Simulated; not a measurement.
Computed with an electronic-structure code on PBE0-D4/def2-TZVP structures; ΔE is electronic, products minus reactants. CBS: MP2 limit from def2 TZ/QZ plus the TZ coupled-cluster correction, frozen cores. This one scheme is used for every species, atoms too. Functionals use def2-TZVPP. B3LYP here is the variant with VWN-RPA as its local correlation; programs differ in this. No spin–orbit coupling; open shells (•) take unrestricted orbitals. Spin–orbit coupling would lower the free atoms: a little for C, S. Scalar relativity is left out up to krypton. One conformer a species, not always the lowest.

`C[S+](C)[Cu-][NH2]` → 2 C• + Cu• + 8 H• + N• + S•  (atomization)

Problem. What is ΔE at CCSD(T)/CBS? (Best estimate.)

Solution. The program gave: +4390.7 kJ/mol.

Problem. What do these levels give: LDA (SPW92), PBE-D4, revPBE-D4, B2PLYP, revPBE, r2SCAN, B3LYP, CCSD(T)/def2-SVP, HF/def2-QZVPP, SCS-MP2/def2-QZVPP, HF/CBS(def2), CCSD/CBS(def2)? (Estimate.)

Solution. The calculation gave: LDA (SPW92) 5046.6, PBE-D4 4482.6, revPBE-D4 4375.0, B2PLYP 4332.3, revPBE 4292.8, r2SCAN 4399.9, B3LYP 4332.4, CCSD(T)/def2-SVP 4080.1, HF/def2-QZVPP 3030.4, SCS-MP2/def2-QZVPP 4396.7, HF/CBS(def2) 3031.8, CCSD/CBS(def2) 4310.1 kJ/mol.

Problem. What do rigid-rotor, harmonic-oscillator terms from PBE0-D4/def2-TZVP frequencies (298.15 K, 1 bar) make of the CCSD(T)/CBS value? (An estimate is asked.)

Solution. Computed: ΔZPE = -267.8 kJ/mol, ΔH = +4176.8 kJ/mol, ΔS = 1331 J/(mol·K), ΔG = +3780.1 kJ/mol. Open shells count their whole term as degenerate.

Largest T1 diagnostic among the species: 0.022, so the coupled-cluster value is less sure than usual.

From BLYP to BHLYP (50 % exact exchange), in def2-TZVPP and without D4, ΔE moves by −142.6 kJ/mol: exact exchange takes away binding that semilocal exchange gives to molecules. At CCSD(T), def2-SVP lies −310.6 kJ/mol from the extrapolated value and def2-TZVPP −136.4 kJ/mol: correlation converges slowly with the basis, and small sets miss more of it in the bonded molecule than in its fragments.

For atomizations the MP2-based limit and the directly extrapolated one differ by several kJ/mol either way, and by 10 to 25 for some Ge, Se and Sn compounds, so smaller differences from it don't rank the levels.

Wall times of runs on species here (13 atoms): revPBE-D4/def2-TZVPP single point, 1.9 s; PBE-D4/def2-TZVPP single point, 2.2 s; PBE0-D4/def2-TZVPP single point, 3.1 s; PBE0-D4/def2-TZVP relaxation, 24 s; PBE0-D4/def2-TZVP vibrational analysis, 2.6 min. They ran on 8 threads of Arm Neoverse V2. The hosts were shared with other jobs. The program was a development build.
